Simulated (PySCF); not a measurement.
## Correlation energy of Ra⁷⁹⁺ (radium, charge +79)

Starting occupation: [He] 2s2 2p5, 2p1/2 with m_j = -1/2, +1/2, 2p3/2 with m_j = -1/2, +1/2, +3/2. Calculation: PySCF 2.14, in an uncontracted even-tempered set (16 s from 73 bohr⁻², ratio 2.4; 13 p from 94 bohr⁻², ratio 2.4; 5 d from 320 bohr⁻², ratio 2.6; 4 f from 480 bohr⁻², ratio 2.6); X2C-1e with screened-nucleus spin-orbit coupling, Gaussian nucleus. Frozen: nothing; 9 electrons correlated; the 22 highest virtual spinors left out.

MP2 pair energies summed by pair of shells (mhartree):

| pair | energy | share (%) |
| --- | --- | --- |
| 2p1/2-2p3/2 | -86.43 | 20.2 |
| 1s1/2-1s1/2 | -70.55 | 16.5 |
| 2p3/2-2s1/2 | -62.06 | 14.5 |
| 2p3/2-2p3/2 | -52.77 | 12.3 |
| 2p1/2-2s1/2 | -39.98 | 9.4 |
| 2p1/2-2p1/2 | -27.43 | 6.4 |
| 1s1/2-2p1/2 | -25.46 | 6.0 |
| 1s1/2-2s1/2 | -23.73 | 5.6 |
| 1s1/2-2p3/2 | -23.09 | 5.4 |
| 2s1/2-2s1/2 | -16.03 | 3.7 |

Total MP2 correlation energy: -427.54 mhartree.

At this charge the one-electron X2C treatment keeps the bare 1/r₁₂, with no two-electron picture change or Breit term. That inflates the 1s pair energies well beyond their four-component values.
